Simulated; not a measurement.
Tc II, configuration [Ar] 3d10 4s2 4p5 4d5 5s1 5d1 (not the ground configuration).

Method: scalar-relativistic Kohn-Sham, HCTH/407, spin-unpolarised, spherical densities, finite nucleus; Fermi nuclear charge, rms radius 4.4112 fm; computed with a radial shooting solver on a logarithmic mesh with Libxc functionals.

Energy parts (eV):
total: -116627.943
kinetic: 120409.769
electron-nucleus: -280342.230
Hartree: 46854.722
exchange-correlation: -3550.203

Orbitals (lengths in bohr, moments of r in powers of bohr):
| orbital | occ. | eigenvalue (eV) | <1/r> | <r^4> |
|---|---|---|---|---|
| 1s | 2 | -20880.70 | 44.68 | 6.531e-06 |
| 2s | 2 | -3000.227 | 10.08 | 0.001197 |
| 2p | 6 | -2689.369 | 9.796 | 0.0008563 |
| 3s | 2 | -539.2378 | 3.484 | 0.05997 |
| 3p | 6 | -436.9012 | 3.318 | 0.06550 |
| 3d | 10 | -271.0387 | 3.091 | 0.06888 |
| 4s | 2 | -90.9467 | 1.305 | 2.300 |
| 4p | 5 | -62.5378 | 1.170 | 3.554 |
| 4d | 5 | -22.0120 | 0.8726 | 13.63 |
| 5s | 1 | -15.3155 | 0.4650 | 116.2 |
| 5d | 1 | -4.1560 | 0.2163 | 2396 |

The highest occupied level is 5d at -4.156 eV. The density falls to 0.001 e/bohr^3 at r = 4.67 bohr. Summed over all electrons, <r^2> = 75.25 bohr^2, which gives a Langevin (diamagnetic) susceptibility term of -59.6 x 10^-6 cm^3/mol.

Run time: the run behind this took 0.16 s (wall time) on one thread (processor not recorded).
